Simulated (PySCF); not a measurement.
**Where the electron goes**

Species: C4H8AsF.
Atom-mapped SMILES: `[F:1][C@@H:2]1[CH2:3][CH2:4][AsH:5][CH2:6]1` (hydrogens: H7 on C2; H8, H9 on C3; H10, H11 on C4; H12 on As5; H13, H14 on C6)

Computed, not measured: TDDFT CAM-B3LYP/def2-SVPD, vertical, gas phase, core orbitals frozen in the response (PySCF). The structure is a single PBE0-D3(BJ)/def2-SVP conformer in the gas phase; no vibrational or solvent corrections. The CAM-B3LYP/def2-SVPD calculation is non-relativistic and has no spin–orbit coupling, an omission that weighs most on arsenic.

Frontier orbitals with the atoms that hold most of them (Löwdin shares over 4%, at most four atoms; ? is withheld):

```json
{"orbital": "LUMO+2", "ε (eV)": "1.79", "atoms": "As5 19%, H7 16%, H12 11%, H8 10%"}
{"orbital": "LUMO+1", "ε (eV)": "1.24", "atoms": "As5 38%, C4 13%, C6 11%, H12 9%"}
{"orbital": "LUMO", "ε (eV)": "1.02", "atoms": "?"}
{"orbital": "HOMO", "ε (eV)": "-8.27", "atoms": "?"}
{"orbital": "HOMO-1", "ε (eV)": "-10.03", "atoms": "As5 27%, C6 25%, C4 20%, C2 5%"}
{"orbital": "HOMO-2", "ε (eV)": "-10.30", "atoms": "As5 25%, H12 19%, C4 13%, C3 9%"}
{"orbital": "HOMO-3", "ε (eV)": "-11.09", "atoms": "F1 29%, C2 17%, C6 15%, C3 14%"}
```

Task: Give the leading atoms of the LUMO.

Result: As5 (bonded to 2 C and H) 24%; C6 (bonded to As, C and 2 H) 10%; C3 (bonded to 2 C and 2 H) 10%; C4 (bonded to As, C and 2 H) 9%. By element: carbon 29% or more, arsenic 24%.

Task: Give the leading atoms of the HOMO.

Result: As5 (bonded to 2 C and H) 62%; C4 (bonded to As, C and 2 H) 10%; C6 (bonded to As, C and 2 H) 9%; H12 (bonded to As) 7%. By element: arsenic 62%, carbon 19% or more, hydrogen 7% or more.

Task: How does S1 compare with the orbital gap of 9.29 eV?

Result: S1 is at 6.21 eV (f = 0.058), 3.08 eV below the gap, made of HOMO→LUMO (47%), HOMO→LUMO+1 (38%), HOMO→LUMO+2 (10%). Without the coupling terms of the response equations the lowest excitation would equal the gap.

Next come S2 at 6.27 eV (f 0.068), HOMO→LUMO+1 (54%), HOMO→LUMO (36%); S3 at 7.12 eV (f 0.155), HOMO→LUMO+3 (92%); S4 at 7.43 eV (f 0.020), HOMO→LUMO+2 (70%), HOMO→LUMO (12%), HOMO→LUMO+5 (8%); S5 at 7.78 eV (f 0.010), HOMO-1→LUMO (72%).

Löwdin shares depend on the basis, the more so with diffuse functions.

Without π bonds the low states may be Rydberg-like; a valence basis with one diffuse set may place them up to an eV too high.

The TDDFT CAM-B3LYP/def2-SVPD run behind this (14 atoms in its input) took 82 s of wall time on one thread (processor not recorded).
